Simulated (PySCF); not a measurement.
Here is a job for PySCF.
```python
from pyscf import gto, scf, cc

mol = gto.Mole()
mol.atom = '''
    F     2.31105681   -0.60630354    0.44802213
    C     1.21661307   -0.19266073   -0.15737279
    F     1.43520919    0.16637079   -1.40914534
    C    -0.02232275   -0.14002458    0.44908467
    F    -0.08594854   -0.53913187    1.72909540
    C    -1.20234980    0.28213038   -0.12957288
    F    -1.29668040    0.70258278   -1.37774912
    F    -2.35826408    0.31018513    0.50168426
'''
mol.basis = 'sto-3g'
mol.spin = 1
mol.verbose = 4
mol.build()

mf = scf.UHF(mol)
mf.kernel()

mycc = cc.CCSD(mf)
mycc.kernel()
print('E(CCSD) = %.10f' % mycc.e_tot)
```

Predict the coupled-cluster correlation energy (without the perturbative part) from CCSD/STO-3G run with PySCF.

-0.2727 Eh

Estimate the SCF-reference dipole moment that CCSD/STO-3G returns for this input.

0.08 D

Estimate the MP2 correlation energy that CCSD/STO-3G returns for this input.

-0.2087 Eh

Give the SCF-reference HOMO energy at the level CCSD/STO-3G.

-6.72 eV

These values belong to the state on which the SCF converged, which isn't shown to be the lowest.
